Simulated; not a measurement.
`C[SiH2]B(N)Cl` + `N=C(O)F` → `C[SiH2]OC(=N)F` + `NBCl`  (cleavage of the Si–B bond)

Program: an electronic-structure code. Geometries: PBE0-D4/def2-TZVP. ΔE: electronic, gas phase. CCSD(T)/CBS adds triple-zeta CCSD(T) − MP2 to the extrapolated MP2 energy (def2 sets, frozen cores). DFT in def2-TZVPP. B3LYP here is the variant with VWN-RPA as its local correlation; programs differ in this. HSE06 is defined as in plane-wave codes. Each species was taken in one conformer, which may not be the lowest.

```json
{"level": "PBE-D4", "ΔE (kcal/mol)": "-17.6", "difference from CCSD(T)/CBS": "5.1"}
{"level": "HSE06-D4", "ΔE (kcal/mol)": "-19.1", "difference from CCSD(T)/CBS": "3.6"}
{"level": "PBE", "ΔE (kcal/mol)": "-18.0", "difference from CCSD(T)/CBS": "4.7"}
{"level": "PBE0", "ΔE (kcal/mol)": "-19.5", "difference from CCSD(T)/CBS": "3.2"}
{"level": "B3LYP", "ΔE (kcal/mol)": "-23.1", "difference from CCSD(T)/CBS": "-0.4"}
{"level": "CAM-B3LYP", "ΔE (kcal/mol)": "-24.3", "difference from CCSD(T)/CBS": "-1.6"}
{"level": "LC-ωPBE", "ΔE (kcal/mol)": "-21.0", "difference from CCSD(T)/CBS": "1.7"}
{"level": "MP2/def2-SVP", "ΔE (kcal/mol)": "-19.6", "difference from CCSD(T)/CBS": "3.1"}
{"level": "MP2/def2-TZVPP", "ΔE (kcal/mol)": "-23.6", "difference from CCSD(T)/CBS": "-0.9"}
{"level": "MP2/CBS(def2)", "ΔE (kcal/mol)": "-23.8", "difference from CCSD(T)/CBS": "-1.1"}
{"level": "CCSD(T)/CBS", "ΔE (kcal/mol)": "-22.7", "difference from CCSD(T)/CBS": "0"}
```

Largest T1 diagnostic among the species: 0.013.

In def2-TZVPP, CCSD(T) changes the Hartree–Fock value by +5.1 kcal/mol (the triples alone add +0.7 kcal/mol) and MP2 changes it by +4.0 kcal/mol. From BLYP to BHLYP (50 % exact exchange), in def2-TZVPP and without D4, ΔE moves by −3.2 kcal/mol. At CCSD(T), def2-SVP lies +4.2 kcal/mol from the extrapolated value and def2-TZVPP +0.2 kcal/mol.

CCSD(T)/CBS has its own doubt, a few kJ/mol and more with outer-core shells, so smaller differences from it don't rank the levels.

Wall times of runs on species here (6 to 12 atoms): PBE-D4/def2-TZVPP single point (4 runs), 1.2 to 3.1 s each; PBE0-D4/def2-TZVPP single point (4 runs), 1.2 to 3.8 s each; PBE0-D4/def2-TZVP relaxation (4 runs), 15 to 50 s each; PBE0-D4/def2-TZVP vibrational analysis (4 runs), 36 s to 3.5 min each. They ran on 2 to 4 threads of various Arm Neoverse and Intel Xeon processors (where recorded). Some hosts were shared, so the times are rough. The program was a development build.
